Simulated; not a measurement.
Reactions of C₄H₁₀F₃GeN (`CC[N](CC)[Ge]([F])([F])[F]`).

Calculated with an electronic-structure code (gas phase, PBE0-D4/def2-TZVP geometries, no zero-point term in ΔE). CCSD(T)/CBS is the MP2 limit (def2-TZVPP, def2-QZVPP) plus CCSD(T) − MP2 in def2-TZVPP, frozen cores. This one scheme is used for every species, atoms too. For atomizations the MP2-based limit and the directly extrapolated one differ by several kJ/mol either way, and by 10 to 25 for some Ge, Se and Sn compounds, so smaller differences from it don't rank the levels. No spin–orbit coupling; open shells (•) take unrestricted orbitals. Spin–orbit coupling would lower the free atoms: a little for C, F; clearly for Ge. For Br, Ge outer-core shells are correlated without core-valence functions, so the limit isn't a true one: a few kJ/mol of doubt a bond, and 10 to 20 or more in all where bonds break to atoms. Scalar relativity is left out up to krypton. Each species was taken in one conformer, which may not be the lowest.

Order these by ΔE at CCSD(T)/CBS, lowest first. (Estimate.)
A. `CC[N](CC)[Ge]([F])([F])[F]` + H₂ → `[F][GeH]([F])[F]` + `CCNCC`
B. `CC[N](CC)[Ge]([F])([F])[F]` + HBr → `[F][Ge]([F])([F])[Br]` + `CCNCC`
C. `CC[N](CC)[Ge]([F])([F])[F]` → 4 C• + 3 F• + Ge• + 10 H• + N•
D. `CC[N](CC)[Ge]([F])([F])[F]` + CH₃SH → `C[S][Ge]([F])([F])[F]` + `CCNCC`
E. `CC[N](CC)[Ge]([F])([F])[F]` + CH₃OH → `C[O][Ge]([F])([F])[F]` + `CCNCC`

B (-6.8 kcal/mol), D (-3.9 kcal/mol), E (-0.2 kcal/mol), A (+3.5 kcal/mol), C (+1779.7 kcal/mol).

Largest T1 diagnostic: 0.012, for `[F][GeH]([F])[F]`.

Wall times of runs on species here (2 to 19 atoms): PBE0-D4/def2-TZVPP single point (10 runs), 0.05 to 24 s each on 2 to 4 threads, plus one NVIDIA H100 GPU for one of the runs; PBE0-D4/def2-TZVP vibrational analysis (8 runs), 0.15 s to 4 min each on 2 to 4 threads. They ran on various AMD EPYC, Arm Neoverse and Intel Xeon processors (where recorded). Some hosts and some GPUs were shared with other jobs. The program was a development build.
